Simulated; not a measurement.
Input (PBE0/def2-TZVPD):

Input:
```yaml
crystal:
  periodic: [false, false, false]
  atoms:
    - {symbol: C, position_ang: [-1.53979150, 0.26545639, 0.27089219]}
    - {symbol: C, position_ang: [-0.62338202, -0.98154047, 0.20237947]}
    - {symbol: C, position_ang: [0.59707019, -0.03733106, 0.27862315]}
    - {symbol: C, position_ang: [-0.32373306, 1.12397970, -0.15764146]}
    - {symbol: N, position_ang: [1.71320044, -0.34677875, -0.60216196]}
    - {symbol: H, position_ang: [-1.85565850, 0.48487070, 1.29119961]}
    - {symbol: H, position_ang: [-2.41652261, 0.27983329, -0.37473893]}
    - {symbol: H, position_ang: [-0.66443027, -1.45559828, -0.77908749]}
    - {symbol: H, position_ang: [-0.72968169, -1.74198353, 0.97616781]}
    - {symbol: H, position_ang: [0.89113256, 0.10039388, 1.32883462]}
    - {symbol: H, position_ang: [-0.18380706, 2.09367149, 0.32031273]}
    - {symbol: H, position_ang: [-0.28014244, 1.24464730, -1.24079997]}
    - {symbol: H, position_ang: [2.17970751, -1.19598411, -0.30018422]}
    - {symbol: H, position_ang: [2.40601783, 0.39421310, -0.57209056]}
basis:
  gaussian:
    orbitals: def2-TZVPD
hamiltonian:
  xc: {name: PBE0}
magnetization: {spin_polarized: true, initial_magnetization: 2}
```

Output:

```
WARN dft: RAYON_NUM_THREADS=12 ignored (pool sized by the plan → 12); use --threads N
Functional definition: PBE0
integrals: 0.18 GiB planned
1334 factors; their error is unknown
0.43 GiB of the device are held for the grids
1.49 GiB of device memory are held for the factors and their scratch space
mean field: 1.98 GiB planned
mean field evaluation 1: about -5758.2475 eV, gradient 5.2e1 eV
mean field evaluation 2: about -5712.9680 eV, gradient 1.0e2 eV
mean field evaluation 4: about -5772.7237 eV, gradient 1.4e1 eV
mean field evaluation 8: about -5773.6834 eV, gradient 3.6e-1 eV
mean field evaluation 16: about -5773.6484 eV, gradient 4.0e-3 eV
mean field evaluation 32: about -5773.6484 eV, gradient 1.4e-5 eV
mean field -5773.64836076 eV, -212.1776637384 hartree, gradient 1.4e-5 eV, S^2 2.004659; 2 other end points of the search recorded, 0 dependent functions left out
reference -5773.64841082 eV, -212.1776655780 hartree; 21, 19 occupied and 245, 247 virtual orbitals, 1334 factors
Total energy: -5773.64841082 eV, -212.1776655780 hartree
```
